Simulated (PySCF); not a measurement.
C4H15HfN2OSi (SMILES C[N](C)[Hf]([O][SiH3])[N](C)C), doublet, at a GFN2-xTB geometry (such geometries of metal compounds can be far from the true shape) (the multiplicity is a formal guess) (core potentials on Hf).

Here is a job for PySCF.
```python
from pyscf import gto, scf, dft

mol = gto.M(
    atom='''
Hf    0.11216073   -0.24255371   -0.01105502
N     0.15585349   -1.44501627    1.55243199
C    -1.15307816   -1.28228530    2.16944864
C     1.19714286   -1.06983756    2.49190020
H    -1.24079941   -1.91570359    3.06309483
H    -1.33511232   -0.23000189    2.48664360
H    -1.93085087   -1.58137233    1.45771075
H     1.09114227   -0.02522926    2.83916698
H     1.16371090   -1.72188539    3.37544024
H     2.17367022   -1.18254222    2.01720091
N     1.30408760    1.31306995    0.18943139
C     0.45197570    2.33447247    0.78058082
C     1.74492215    1.73559918   -1.13128054
H     1.02684293    3.24894125    0.98133007
H    -0.39152252    2.60771731    0.11563817
H     0.05443441    1.96346615    1.73729749
H     0.89861445    1.98741003   -1.79675482
H     2.37914087    2.63027919   -1.04875822
H     2.34273125    0.93833063   -1.58789854
O    -1.51705104    0.19471300   -0.89935996
Si   -1.52364794    0.00007818   -2.48372417
H    -1.56349528    1.30889784   -3.15300380
H    -2.67996097   -0.80659893   -2.87371357
H    -0.26200143   -0.70070920   -2.90735298
''',
    basis='def2-svp',
    ecp={'Hf': 'def2-svp'},
    spin=1,
    verbose=4,
)

mf = dft.UKS(mol)
mf.xc = 'blyp'
mf = mf.density_fit(auxbasis='def2-universal-jkfit')
mf.kernel()
```

Problem. Predict the HOMO energy from DF-BLYP/def2-SVP (PySCF).

Solution. -3.04 eV

Problem. Predict the number of basis functions from DF-BLYP/def2-SVP.

Solution. 223

Problem. Estimate the <S^2> that DF-BLYP/def2-SVP returns for this input.

Solution. 0.751

Problem. What nuclear repulsion energy does DF-BLYP/def2-SVP give?

Solution. 630.5451 Eh

Problem. What total energy does DF-BLYP/def2-SVP give?

Solution. -683.1707 Eh

These values belong to the state on which the SCF converged, which isn't shown to be the lowest.

Problem. Roughly what does it cost on one core?

Solution. around 90 core-seconds (rough).
